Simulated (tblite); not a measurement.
Compound: C3H5F2O2Si (doublet state).
Numbering: `[F:1][CH:2]([F:3])[O:4]/[CH:5]=[C:6]\[O:7][SiH3:8]` (hydrogens: H9 on C2; H10 on C5; H11, H12, H13 on Si8)

Cartesian coordinates in Å at the GFN2-xTB level; atoms count from 1:
```
atom  x, y, z in Å
F1    -0.898    0.611   -1.828
C2    -1.757    0.100   -0.898
F3    -2.639    1.079   -0.645
O4    -1.125   -0.219    0.240
C5    -0.430   -1.473    0.202
C6     0.870   -1.488    0.332
O7     1.793   -0.635    0.548
Si8    1.842    1.007    0.836
H9    -2.288   -0.741   -1.386
H10   -1.050   -2.335    0.031
H11    3.273    1.101    1.087
H12    1.399    1.693   -0.371
H13    1.006    1.301    1.993
```

Computed with GFN2-xTB (tblite): harmonic, unscaled wavenumbers at the GFN2-xTB geometry, gas phase. This tight-binding method is rough: wavenumbers can miss measured ones by several per cent, in bad cases by 10 to 20. Modes of hydrogen on silicon can be 10 to 20 % off. One conformer, not necessarily the lowest. Open shells enter through the occupations alone, without spin polarisation, and single modes of such species can be off by tens of per cent.

Harmonic wavenumbers (cm⁻¹): 36.7, 41.2, 49.3, 83.1, 130.4, 203.1, 273.1, 411.7, 423.8, 503.7, 561.9, 591.2, 610.4, 647.6, 692.4, 721.2, 748.3, 777.1, 802.6, 942.8, 962.3, 1068.1, 1131.4, 1156.1, 1263.0, 1274.8, 1306.5, 1773.4, 2311.4, 2324.2, 2340.1, 2843.4, 3101.7.

A = 2890, B = 1020, C = 880.2 MHz; mass 139.003 u (most abundant isotopes); point group C1, symmetry number 1; spin multiplicity 2.

Question: Zero-point energy?

Answer: Half the sum of the wavenumbers: 16054 cm⁻¹ = 45.90 kcal/mol.

Question: Entropy at 200 K, 1 bar (ideal gas, RRHO, classical rotation)?

Answer: Translation 38.74, rotation 28.02, vibration 22.68, spin (R ln 2) 1.38: S = 90.8 cal/(mol K).

Question: And Cp and H(200 K) − H(0)?

Answer: Cp = 27.22 cal/(mol K), of which vibrations give 19.27 (their classical limit is 33 R = 65.6); H(200 K) − H(0) = 3.76 kcal/mol without the zero-point energy, 2.17 from vibrations.

Question: Which modes carry the vibrational entropy at 200 K?

Answer: 36.7 cm⁻¹: 4.64; 41.2 cm⁻¹: 4.41; 49.3 cm⁻¹: 4.06; 83.1 cm⁻¹: 3.04; 130.4 cm⁻¹: 2.19; 203.1 cm⁻¹: 1.40 cal/(mol K); the other 27 give 2.94 together.

Question: What must be added to the electronic energy to get the Gibbs energy at 200 K and 1 bar?

Answer: ZPE + [H(200 K) − H(0)] − T·S = 45.90 + 3.76 − 18.16 = 31.50 kcal/mol.

Question: Blend soft modes into free rotors: weight 1/[1 + (100 cm⁻¹/ν̃)⁴] for the oscillator and the rest for a rotor with moment μB/(μ + B), μ = h/(8π²ν), B = 10⁻⁴⁴ kg m². What vibrational entropy results?

Answer: 19.39 cal/(mol K) in place of 22.68, which changes −T·S at 200 K by +0.66 kcal/mol.

Question: How do the functions run with temperature in this model?

Answer: 
```json
{"T (K)": "50", "S (cal/(mol K))": "63.2", "Cp (cal/(mol K))": "15.4", "H − H(0) (kcal/mol)": "0.59", "G − H(0) (kcal/mol)": "-2.58", "ln q(vib)": "1.19"}
{"T (K)": "100", "S (cal/(mol K))": "75.2", "Cp (cal/(mol K))": "19.2", "H − H(0) (kcal/mol)": "1.46", "G − H(0) (kcal/mol)": "-6.06", "ln q(vib)": "2.98"}
{"T (K)": "298.15", "S (cal/(mol K))": "103.2", "Cp (cal/(mol K))": "35.4", "H − H(0) (kcal/mol)": "6.84", "G − H(0) (kcal/mol)": "-23.94", "ln q(vib)": "8.52"}
{"T (K)": "373.15", "S (cal/(mol K))": "111.8", "Cp (cal/(mol K))": "40.7", "H − H(0) (kcal/mol)": "9.70", "G − H(0) (kcal/mol)": "-32.01", "ln q(vib)": "10.38"}
{"T (K)": "500", "S (cal/(mol K))": "124.7", "Cp (cal/(mol K))": "47.7", "H − H(0) (kcal/mol)": "15.34", "G − H(0) (kcal/mol)": "-47.03", "ln q(vib)": "13.38"}
{"T (K)": "750", "S (cal/(mol K))": "145.9", "Cp (cal/(mol K))": "56.4", "H − H(0) (kcal/mol)": "28.44", "G − H(0) (kcal/mol)": "-80.95", "ln q(vib)": "18.74"}
{"T (K)": "1000", "S (cal/(mol K))": "162.9", "Cp (cal/(mol K))": "61.6", "H − H(0) (kcal/mol)": "43.24", "G − H(0) (kcal/mol)": "-119.61", "ln q(vib)": "23.47"}
```

q(vib) and H(0) count from the zero-point level.

Hindered rotation and anharmonicity are outside this model. Other conformers, if any are populated, would add a mixing term that is left out. The structure is chiral; the term R ln 2 for an equal mix with its mirror image is left out.

Run time: the GFN2-xTB harmonic vibrations run behind this (13 atoms in its input) took 0.29 s of wall time on one thread of Arm Neoverse V2. The host was shared with other jobs.
